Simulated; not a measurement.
def2 core potentials replace the inner electrons of Sn.

Cartesian coordinates (Å):
SMILES: [N](C)([Sn]([N](C)C)([N](C)C)[CH2]CCC)C
```xyz
41

C      4.9274     0.4271     0.4152
C      3.7858     0.8479    -0.4964
C      2.4265     0.3335    -0.0354
C      1.2800     0.7517    -0.9490
Sn    -0.6278     0.0780    -0.2205
N     -0.8778    -1.9288     0.0607
C      0.0083    -2.6594     0.9228
C     -1.5428    -2.7252    -0.9312
N     -2.1255     0.6981    -1.4536
C     -1.9923     0.6788    -2.8821
C     -3.4808     0.7241    -0.9784
N     -0.8837     0.7756     1.6688
C     -0.5151     2.1168     2.0211
C     -1.8078     0.1512     2.5741
H      5.0096    -0.6703     0.4717
H      4.7754     0.7977     1.4418
H      5.8946     0.8151     0.0615
H      3.9760     0.4915    -1.5244
H      3.7477     1.9497    -0.5644
H      2.2360     0.6879     0.9935
H      2.4650    -0.7682     0.0378
H      1.4152     0.3509    -1.9668
H      1.2251     1.8486    -1.0468
H      0.8519    -3.1486     0.3867
H      0.4406    -1.9960     1.6893
H     -0.5321    -3.4644     1.4611
H     -2.2093    -2.0983    -1.5445
H     -2.1717    -3.5078    -0.4604
H     -0.8472    -3.2499    -1.6229
H     -2.4440    -0.2182    -3.3611
H     -2.4789     1.5621    -3.3434
H     -0.9319     0.7071    -3.1816
H     -3.5053     0.8001     0.1200
H     -4.0706    -0.1748    -1.2630
H     -4.0262     1.6036    -1.3763
H     -0.0482     2.1564     3.0264
H     -1.3755     2.8204     2.0411
H      0.2215     2.5262     1.3105
H     -1.3763     0.0590     3.5917
H     -2.0550    -0.8631     2.2241
H     -2.7608     0.7139     2.6822
```
Charge 0, spin multiplicity 1.

What is the computed vertical ionisation energy (Delta-SCF), LUMO and dipole moment (PBE0-D3(BJ)/def2-SVP)?


The vertical ionisation energy (Delta-SCF) comes out as 7.01 eV and the LUMO comes out as 0.52 eV. The dipole moment comes out as 1.27 D.
